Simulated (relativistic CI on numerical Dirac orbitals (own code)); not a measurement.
## Calculated levels, Cf IX

Method of calculation: Dirac-Coulomb-Breit CI, separate exchange-only KLI orbitals for each configuration, model QED, unscaled Slater integrals (own radial code, finite nucleus).

Configurations in the expansion (outside the closed core [Xe] 4f14 5d10 6p6): 5f⁴6s², 5f³6s²6d, 5f⁵6s, 5f³6s²7s, 5f³6s²5g, 5f²6s²7s7p, 5f²6s²6d², 5f6s²6d³, 5f6s²6d²7s, 5f6s²5g6d², 5f²6s²6d7s, 5f6s²6d7s², 5f6s²5g6d7s, 5f²6s²7s², 5f6s²5g7s². Double excitations out of closed p, d and f shells are left out; levels of such configurations are missing from the list, as are those of other unlisted configurations, and high levels can miss mixing partners.

The lowest level is 5f⁴6s² ⁵I4, with 76 % of that term; Hund's rules for 5f⁴6s² give ⁵I with J = 4, in agreement.

```csv
No.,Configuration,Term,J,E (cm⁻¹),%,Landé g
1,5f⁴6s²,⁵I,4,0.0,76,0.656
2,5f⁴6s²,⁵I,5,9596.5,89,0.914
3,5f⁴6s²,⁵I,6,17195.2,82,1.047
4,5f⁴6s²,⁵F,2,17521.1,29,0.933
5,5f⁴6s²,⁵F,1,22582.9,76,0.141
6,5f⁴6s²,⁵I,7,22658.6,59,1.104
7,5f⁴6s²,³G,4,23243.3,28,1.014
8,5f⁴6s²,⁵F,3,26615.7,58,1.112
9,5f⁴6s²,⁵I,8,26803.3,37,1.126
10,5f⁴6s²,⁵G,2,28121.3,55,0.606
11,5f⁴6s²,⁵G,3,29568.6,53,0.956
12,5f⁴6s²,⁵S,2,29667.9,51,1.633
13,5f⁴6s²,³K,6,32404.3,78,0.900
14,5f⁴6s²,³G,5,34172.3,31,1.189
15,5f⁴6s²,³L,7,34853.4,53,0.990
16,5f⁴6s²,⁵F,4,36211.8,66,1.232
17,5f⁴6s²,³M,8,37799.2,41,1.045
18,5f⁴6s²,⁵G,4,41550.2,62,1.036
19,5f⁴6s²,⁵F,2,42334.7,32,1.137
20,5f⁴6s²,³G,3,42830.7,52,0.893
21,5f⁴6s²,⁵D,0,42986.3,55,
22,5f⁴6s²,⁵F,5,43885.0,51,1.268
23,5f⁴6s²,³P,1,45487.5,58,1.022
24,5f⁴6s²,³F,2,46072.9,35,1.095
25,5f⁴6s²,³I,5,47212.9,54,0.952
26,5f⁴6s²,³L,8,48311.2,65,1.007
27,5f⁴6s²,³F,4,48600.9,48,1.199
28,5f⁴6s²,³M,9,48820.5,63,1.047
29,5f⁴6s²,³D,3,48858.5,44,1.256
30,5f⁴6s²,³H,5,49051.9,46,1.127
```

Energies count from the lowest computed level.

The mean weight of the leading LS term, summed over parents, in these 30 levels is 54 %, and that of the leading jj configuration (from the same eigenvectors) 71 %, so jj coupling describes them better and the LS labels are nominal.

At this charge configurations can still be misplaced by up to about 7 % of their energy. Terms inside the open d or f shell come out 10 to 20 % too wide with unscaled integrals. Levels and lines within the n = 5 or 6 shells can be off by up to 10 % or somewhat more, and those that change n by about 2 %, since core polarisation is missing.

LS names give the leading component of a level, which can be under half, so a name can repeat, a term be missing and a line seem to break the LS rules.

The calculation behind this needed 4.4 s of wall time on one thread of Arm Neoverse V2. The host was shared, so the time is rough.
